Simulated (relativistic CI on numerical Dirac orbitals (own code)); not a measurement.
# Energy levels of Fl LXVI

Method of calculation: Dirac-Coulomb-Breit CI, KLI orbitals optimised for each configuration, QED by a radiative potential, unscaled Slater integrals (own radial code, finite nucleus).

Configurations in the expansion (outside the closed core [Ar] 3d10): 4s²4p⁶4d¹⁰4f³, 4s²4p⁶4d⁹4f⁴, 4s²4p⁶4d¹⁰4f²5s, 4s²4p⁵4d¹⁰4f⁴, 4s²4p⁶4d¹⁰4f5s², 4s²4p⁶4d¹⁰4f²5p, 4s²4p⁴4d¹⁰4f⁵, 4s²4p⁶4d⁹4f³5s, 4s4p⁶4d¹⁰4f⁴, 4s²4p⁶4d¹⁰4f5s5p, 4s²4p⁶4d¹⁰4f²5d, 4s²4p⁶4d⁹4f²5s², 4s²4p⁶4d⁹4f³5p, 4s²4p⁶4d¹⁰4f5s5d, 4s²4p⁶4d¹⁰4f5p², 4s²4p⁶4d¹⁰4f²5f, 4s²4p⁶4d¹⁰4f²5g, 4p⁶4d¹⁰4f⁵, 4s²4p⁶4d¹⁰4f5p5d, 4s²4p⁵4d¹⁰4f³5s, 4s²4p⁶4d¹⁰4f²6s, 4s²4p⁵4d¹⁰4f²5s², 4s²4p⁶4d¹⁰4f5d², 4s²4p⁶4d¹⁰4f²6p, 4s²4p⁶4d¹⁰4f²6d, 4s²4p⁶4d¹⁰4f²6g, 4s4p⁶4d¹⁰4f²5s², 4s²4p⁶4d¹⁰4f²7s, 4p⁶4d¹⁰4f⁴5s. Levels of other configurations are missing.

The lowest level is 4s²4p⁶4d¹⁰4f³ ⁴I°9/2, with 54 % of that term; Hund's rules for 4s²4p⁶4d¹⁰4f³ give ⁴I° with J = 9/2, in agreement.

| No. | Configuration | Term | J | E (cm⁻¹) | % | Landé g | Lifetime (s) | jj configuration (%) |
| --- | --- | --- | --- | --- | --- | --- | --- | --- |
| 1 | 4s²4p⁶4d¹⁰4f³ | ⁴I° | 9/2 | 0 | 54 | 0.821 |  | 4f5/2^3 (99) |
| 2 | 4s²4p⁶4d¹⁰4f³ | ²D° | 3/2 | 89308 | 46 | 0.816 |  | 4f5/2^3 (99) |
| 3 | 4s²4p⁶4d¹⁰4f³ | ²F° | 5/2 | 147543 | 41 | 0.816 | 2.10e-02 | 4f5/2^3 (99) |
| 4 | 4s²4p⁶4d¹⁰4f³ | ⁴I° | 11/2 | 375430 | 84 | 0.975 | 6.87e-07 | 4f5/2^2 4f7/2 (100) |
| 5 | 4s²4p⁶4d¹⁰4f³ | ²G° | 9/2 | 418702 | 35 | 0.982 | 1.19e-06 | 4f5/2^2 4f7/2 (99) |
| 6 | 4s²4p⁶4d¹⁰4f³ | ²K° | 13/2 | 452033 | 61 | 0.984 | 2.08e-04 | 4f5/2^2 4f7/2 (98) |
| 7 | 4s²4p⁶4d¹⁰4f³ | ⁴F° | 5/2 | 455418 | 62 | 0.999 | 1.22e-06 | 4f5/2^2 4f7/2 (100) |
| 8 | 4s²4p⁶4d¹⁰4f³ | ²G° | 7/2 | 458295 | 54 | 0.976 | 4.28e-06 | 4f5/2^2 4f7/2 (100) |
| 9 | 4s²4p⁶4d¹⁰4f³ | ⁴F° | 3/2 | 459209 | 33 | 1.224 | 1.29e-06 | 4f5/2^2 4f7/2 (99) |
| 10 | 4s²4p⁶4d¹⁰4f³ | ²L° | 15/2 | 490524 | 54 | 0.997 | 2.82e-03 | 4f5/2^2 4f7/2 (98) |
| 11 | 4s²4p⁶4d¹⁰4f³ | ⁴G° | 7/2 | 502299 | 55 | 1.062 | 9.83e-07 | 4f5/2^2 4f7/2 (99) |
| 12 | 4s²4p⁶4d¹⁰4f³ | ⁴D° | 5/2 | 524451 | 38 | 1.068 | 1.07e-06 | 4f5/2^2 4f7/2 (99) |
| 13 | 4s²4p⁶4d¹⁰4f³ | ⁴D° | 1/2 | 525173 | 67 | 0.207 | 1.55e-06 | 4f5/2^2 4f7/2 (100) |
| 14 | 4s²4p⁶4d¹⁰4f³ | ⁴D° | 3/2 | 525828 | 41 | 1.026 | 2.96e-06 | 4f5/2^2 4f7/2 (99) |
| 15 | 4s²4p⁶4d¹⁰4f³ | ²I° | 11/2 | 526533 | 45 | 1.023 | 2.71e-05 | 4f5/2^2 4f7/2 (99) |
| 16 | 4s²4p⁶4d¹⁰4f³ | ²H° | 9/2 | 565264 | 40 | 1.042 | 5.16e-05 | 4f5/2^2 4f7/2 (96) |
| 17 | 4s²4p⁶4d¹⁰4f³ | ²F° | 7/2 | 705152 | 46 | 1.165 | 7.46e-06 | 4f5/2^2 4f7/2 (93) |
| 18 | 4s²4p⁶4d¹⁰4f³ | ⁴I° | 13/2 | 782653 | 76 | 1.057 | 4.43e-07 | 4f5/2 4f7/2^2 (99) |
| 19 | 4s²4p⁶4d¹⁰4f³ | ²H° | 9/2 | 830689 | 41 | 1.063 | 5.43e-07 | 4f5/2 4f7/2^2 (99) |
| 20 | 4s²4p⁶4d¹⁰4f³ | ⁴I° | 15/2 | 841542 | 45 | 1.069 | 9.65e-07 | 4f5/2 4f7/2^2 (96) |
| 21 | 4s²4p⁶4d¹⁰4f³ | ²H° | 11/2 | 843026 | 63 | 1.096 | 9.50e-07 | 4f5/2 4f7/2^2 (98) |
| 22 | 4s²4p⁶4d¹⁰4f³ | ⁴F° | 7/2 | 847337 | 53 | 1.072 | 5.83e-07 | 4f5/2 4f7/2^2 (99) |
| 23 | 4s²4p⁶4d¹⁰4f³ | ⁴S° | 3/2 | 860717 | 43 | 1.295 | 5.79e-07 | 4f5/2 4f7/2^2 (99) |
| 24 | 4s²4p⁶4d¹⁰4f³ | ²D° | 5/2 | 887182 | 65 | 1.160 | 9.33e-07 | 4f5/2 4f7/2^2 (99) |
| 25 | 4s²4p⁶4d¹⁰4f³ | ⁴G° | 9/2 | 887391 | 54 | 1.112 | 5.98e-07 | 4f5/2 4f7/2^2 (98) |
| 26 | 4s²4p⁶4d¹⁰4f³ | ²P° | 1/2 | 910052 | 67 | 0.431 | 9.24e-07 | 4f5/2 4f7/2^2 (100) |
| 27 | 4s²4p⁶4d¹⁰4f³ | ²I° | 11/2 | 910164 | 39 | 1.068 | 1.08e-06 | 4f5/2 4f7/2^2 (99) |
| 28 | 4s²4p⁶4d¹⁰4f³ | ²I° | 13/2 | 913064 | 83 | 1.042 | 1.66e-06 | 4f5/2 4f7/2^2 (100) |
| 29 | 4s²4p⁶4d¹⁰4f³ | ²L° | 17/2 | 921981 | 100 | 1.047 | 1.82e-06 | 4f5/2 4f7/2^2 (100) |
| 30 | 4s²4p⁶4d¹⁰4f³ | ²D° | 3/2 | 936187 | 45 | 0.993 | 5.23e-07 | 4f5/2 4f7/2^2 (99) |

Energies count from the lowest computed level; ° marks odd parity; lifetimes are radiative, by E1, M1, E2, M2 decay to levels of this space only; some are left blank where a channel outside the calculation adds to the decay or the decay crosses a small, uncertain gap. Filled j subshells are mostly left out of the jj labels.

The mean weight of the leading LS term, summed over parents, in these 30 levels is 54 %, and that of the leading jj configuration (from the same eigenvectors) 99 %, so jj coupling describes them better and the LS labels are nominal.

At this charge energies of transitions that change n are usually good to better than 1 %, and those within a shell (Δn = 0) to a few per cent.

LS names give the leading component of a level, which can be under half, so a name can repeat, a term be missing and a line seem to break the LS rules.

Timing: the run behind this took 16 s of wall time on one thread (processor not recorded).
